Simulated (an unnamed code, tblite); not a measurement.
Cost and result up the ladder for Ga(SbMe3)Me3 (C₆H₁₈GaSb) (26 atoms). Total charge 0; singlet. Geometry: PBE-D4/def2-SVP.

```xyz
26

Ga    1.153   -1.094    0.916
Sb   -0.631    0.620   -0.518
C    -2.769    0.421   -0.162
C    -0.482    2.779   -0.283
C    -0.676    0.552   -2.693
H    -3.337    1.137   -0.786
H    -2.975    0.613    0.908
H    -3.078   -0.614   -0.405
H    -0.613    3.034    0.786
H     0.523    3.109   -0.608
H    -1.257    3.291   -0.887
H     0.328    0.807   -3.082
H    -0.934   -0.475   -3.016
H    -1.424    1.267   -3.090
C     0.269   -2.835    0.440
H     0.835   -3.673    0.901
H     0.255   -3.013   -0.655
H    -0.772   -2.894    0.819
C     0.828   -0.335    2.746
H     1.423   -0.904    3.493
H    -0.237   -0.412    3.050
H     1.137    0.728    2.820
C     2.847   -0.594   -0.038
H     3.084    0.485    0.068
H     2.806   -0.839   -1.120
H     3.698   -1.161    0.396
```

The unnamed code on 4 threads of Arm Neoverse V2 on a shared host; xTB runs through tblite. Times are rough, summed over both states, and most runs start from the orbitals of an earlier one. PBE0-D4/def2-TZVP serves as the yardstick here, not as an exact answer. The other state is a triplet.

In the def2 sets Sb takes a core potential; there is no spin–orbit coupling. The xTB rows come from tblite.

xTB has no spin-polarisation term.

```
                          level  functions  wall time
                       GFN2-xTB         60          –
                       GFN1-xTB         78          –
            r2SCAN-D4/def2-TZVP        392    1.9 min
PBE0-D4/def2-TZVP (with forces)        392    2.3 min
```

Problem. Estimate what each level gives for the vertical triplet (eV).

Solution. 
```
                          level  vertical triplet (eV)  difference from PBE0-D4/def2-TZVP (eV)
                       GFN2-xTB                   5.13                                    0.12
                       GFN1-xTB                   5.61                                    0.60
            r2SCAN-D4/def2-TZVP                   4.89                                   -0.12
PBE0-D4/def2-TZVP (with forces)                   5.01                                    0.00
```
